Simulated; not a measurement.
`[GeH3][SiH]1CO1` and `SS[SiH]1CO1` differ in one atom or group.

PBE0-D4/def2-TZVP geometries, multiplicity 1. Each molecule was computed in one conformer, which needn't be the lowest.

Scalar relativity is left out up to krypton.

| property | `[GeH3][SiH]1CO1` |
| --- | --- |
| LUMO energy (PBE0/def2-TZVPP) / eV | -0.85 |
| LUMO energy (ωB97M-V/def2-TZVPP) / eV | 0.94 |
| HOMO energy (PBE/def2-TZVPP) / eV | -6.32 |
| HOMO–LUMO gap (B3LYP/def2-TZVPP) / eV | 6.27 |
| size of the dipole moment (ωB97M-V/def2-TZVPP) / D | 1.85 |
| size of the dipole moment (B3LYP/def2-TZVPP) / D | 1.80 |

Task: Give the same properties after the change, and the shifts. (Best estimate.)

Result: Computed: 
```tsv
property	`SS[SiH]1CO1`	shift
LUMO energy (PBE0/def2-TZVPP) / eV	-1.49	-0.64
LUMO energy (ωB97M-V/def2-TZVPP) / eV	0.58	-0.36
HOMO energy (PBE/def2-TZVPP) / eV	-6.14	0.18
HOMO–LUMO gap (B3LYP/def2-TZVPP) / eV	5.42	-0.85
size of the dipole moment (ωB97M-V/def2-TZVPP) / D	0.78	-1.07
size of the dipole moment (B3LYP/def2-TZVPP) / D	0.76	-1.04
```

With PBE0 the HOMO rises by 0.18 eV and the LUMO falls by 0.64 eV, so the gap narrows by about 0.82 eV. PBE moves the HOMO by 0.18 eV and ωB97M-V by 0.22 eV. Dipoles are sizes alone; their direction can turn.

B3LYP here is the variant with VWN-RPA as its local correlation; programs differ in this.

Positive LUMOs are unbound, so they and the gaps depend on the basis.

Wall times of runs on species here (9 to 10 atoms): PBE0-D4/def2-TZVPP single point (2 runs), 2.4 to 4.3 s each; wB97M-V/def2-TZVPP single point (2 runs), 8 to 15 s each; B97M-V/def2-TZVPP single point, 12 s; PBE0-D4/def2-TZVP relaxation (2 runs), 36 to 49 s each; PBE0-D4/def2-TZVP vibrational analysis, 2.8 min. They ran on 4 threads of Intel Xeon at 2.6 GHz (where recorded). Some hosts were shared, and the program was a development build.
